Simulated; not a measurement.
Program: an electronic-structure code.

The input (input.yaml):

```yaml
crystal:
  periodic: [false, false, false]
  atoms:
    - { symbol: O, position_ang: [-1.049961, 0.524967, -0.322575] }
    - { symbol: Al, position_ang: [-0.289608, -0.36497, 0.882491] }
    - { symbol: I, position_ang: [2.12754, -1.03411, 0.597454] }
    - { symbol: H, position_ang: [-0.78797, 0.874114, -1.15738] }
magnetization:
  spin_polarized: true
  initial_magnetization: 1
basis:
  gaussian: { orbitals: def2-SVP }
hamiltonian:
  xc: hf
neb:
  order_check: false
  images: 7
  f_tol: 0.05
  max_iterations: 8
  final_atoms:
    - { symbol: O, position_ang: [-1.52603642, 0.04392534, 0.9018861] }
    - { symbol: Al, position_ang: [-0.13225222, 0.11136301, -0.12690885] }
    - { symbol: I, position_ang: [1.89419006, -1.01589281, 0.71335456] }
    - { symbol: H, position_ang: [5.76409959, 6.86060546, 4.51165819] }
  initial_path: idpp
```

Run as:

```bash
$ dft run input.yaml --threads 1 --pin off --max-ram 2048MiB --backend cpu --events-out ev --progress --plain --runs-dir out
```

Does this input run?

The calculation hadn't finished when its time ran out.

```
[...]
Error: SIGTERM received: run cancelled behind 3017 evaluations of the mean field
```

The run behind this (4 atoms in its input) was stopped at its time limit after 90 s of wall time on one thread of Intel Xeon Platinum 8488C (Sapphire Rapids), with a peak memory of 0.2 GiB. The host was shared, and the program was a development build.
